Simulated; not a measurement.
`COC1[SiH2][SiH2]1`. Total charge 0; spin multiplicity 1.

```csv
atom,x (Å),y (Å),z (Å)
C1,1.803,-1.041,-0.263
O2,0.733,-0.896,0.634
C3,-0.404,-0.366,0.031
Si4,-0.594,1.459,-0.552
Si5,-1.815,0.407,1.037
H6,1.552,-1.733,-1.078
H7,2.081,-0.074,-0.705
H8,2.649,-1.439,0.297
H9,-0.833,-1.018,-0.747
H10,-0.952,1.712,-1.969
H11,0.409,2.412,-0.020
H12,-3.160,-0.203,0.909
H13,-1.467,0.780,2.428
```

Q: Give the diagnostics of a CCSD(T)/def2-TZVPP run (frozen core, the Gaussian-basis code of the program). (Estimate.)

A: the program gave: T1 = 0.0133, largest single amplitude 0.018, largest double 0.039, (T) share of the correlation energy 4.0 %, 10 CCSD cycles. The RHF solution is stable towards an unrestricted one. T1 lies under the customary mark of 0.02 for closed shells.
